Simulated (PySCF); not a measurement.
Isomers of C3H13FSSi3, one GFN2-xTB conformer each. Single-point energies are computed at PBE0/pcSseg-1 (PySCF, gas phase, no added dispersion term), electronic only.

| SMILES | GFN2-xTB relative energy (kJ/mol) |
| --- | --- |
| CC[SiH2][Si@H](F)S[SiH2]C | 0.0 |
| CS[C@](F)([SiH3])[SiH2]C[SiH3] | 341.9 |
| FCCC([SiH3])([SiH3])S[SiH3] | 213.0 |
| CS[SiH2][C@](F)([SiH3])C[SiH3] | 244.0 |
| C[C@H](S)C[SiH2][SiH2][SiH2]F | 149.0 |
| CS[C@@](F)([SiH3])C[SiH2][SiH3] | 334.0 |

Conformers: `[CH3:1][CH2:2][SiH2:3][Si@H:4]([F:5])[S:6][SiH2:7][CH3:8]` with C1–C2–Si3–Si4 -179°, C2–Si3–Si4–F5 177°, Si3–Si4–S6–Si7 79°, Si4–S6–Si7–C8 74°; `[CH3:1][S:2][C@:3]([F:4])([SiH3:5])[SiH2:6][CH2:7][SiH3:8]` with C1–S2–C3–F4 61°, S2–C3–Si6–C7 -49°, C3–Si6–C7–Si8 -52°; `[F:1][CH2:2][CH2:3][C:4]([SiH3:5])([SiH3:6])[S:7][SiH3:8]` with F1–C2–C3–C4 -170°, C2–C3–C4–Si5 -54°, C3–C4–S7–Si8 44°; `[CH3:1][S:2][SiH2:3][C@:4]([F:5])([SiH3:6])[CH2:7][SiH3:8]` with C1–S2–Si3–C4 -175°, S2–Si3–C4–F5 -179°, Si3–C4–C7–Si8 -165°; `[CH3:1][C@H:2]([SH:3])[CH2:4][SiH2:5][SiH2:6][SiH2:7][F:8]` with C1–C2–S3–H -65°, C1–C2–C4–Si5 175°, C2–C4–Si5–Si6 47°, C4–Si5–Si6–Si7 42°, Si5–Si6–Si7–F8 -32°; `[CH3:1][S:2][C@@:3]([F:4])([SiH3:5])[CH2:6][SiH2:7][SiH3:8]` with C1–S2–C3–F4 -41°, S2–C3–C6–Si7 171°, C3–C6–Si7–Si8 -56°.

**Question.** What does PBE0/pcSseg-1 give for the same structures?

**Answer.** 
```csv
SMILES,PBE0/pcSseg-1 E (Eh),PBE0/pcSseg-1 (kJ/mol),GFN2-xTB (kJ/mol),point group
CC[SiH2][Si@H](F)S[SiH2]C,-1487.95721,0.0,0.0,C1
C[C@H](S)C[SiH2][SiH2][SiH2]F,-1487.88246,196.3,149.0,C1
CS[SiH2][C@](F)([SiH3])C[SiH3],-1487.82317,351.9,244.0,C1
FCCC([SiH3])([SiH3])S[SiH3],-1487.81747,366.9,213.0,C1
CS[C@](F)([SiH3])[SiH2]C[SiH3],-1487.80863,390.1,341.9,C1
CS[C@@](F)([SiH3])C[SiH2][SiH3],-1487.80228,406.8,334.0,C1
```

Both levels put the same isomer lowest; measured from each level's own lowest isomer, the values differ by up to 153.9 kJ/mol (FCCC([SiH3])([SiH3])S[SiH3]: 213.0 against 366.9). As drawn, the lowest has an Si–F bond, which the highest lacks.

**Question.** Which frontier levels, dipoles and rotational constants go with these structures?

**Answer.** 
| SMILES | HOMO (eV, PBE0/pcSseg-1) | LUMO (eV) | dipole (D) | A, B, C (MHz) |
| --- | --- | --- | --- | --- |
| CC[SiH2][Si@H](F)S[SiH2]C | -7.24 | -0.79 | 1.35 | 1599, 479.9, 439.5 |
| C[C@H](S)C[SiH2][SiH2][SiH2]F | -6.90 | -1.10 | 0.88 | 1222, 612.3, 510.9 |
| CS[SiH2][C@](F)([SiH3])C[SiH3] | -7.00 | -0.14 | 1.74 | 1587, 513.5, 486.2 |
| FCCC([SiH3])([SiH3])S[SiH3] | -6.93 | -0.29 | 0.98 | 892.8, 852.1, 601.2 |
| CS[C@](F)([SiH3])[SiH2]C[SiH3] | -6.72 | 0.25 | 1.33 | 1380, 676.5, 571.1 |
| CS[C@@](F)([SiH3])C[SiH2][SiH3] | -6.67 | -0.07 | 0.88 | 1535, 563.7, 525.7 |

Run times: 6 timed runs behind this (PBE0/pcSseg-1 NMR shielding; inputs of 21 atoms) needed 64 s to 3.6 min of wall time each (median 89 s), on one thread of various Arm Neoverse and Intel Xeon processors. The hosts were shared with other jobs.
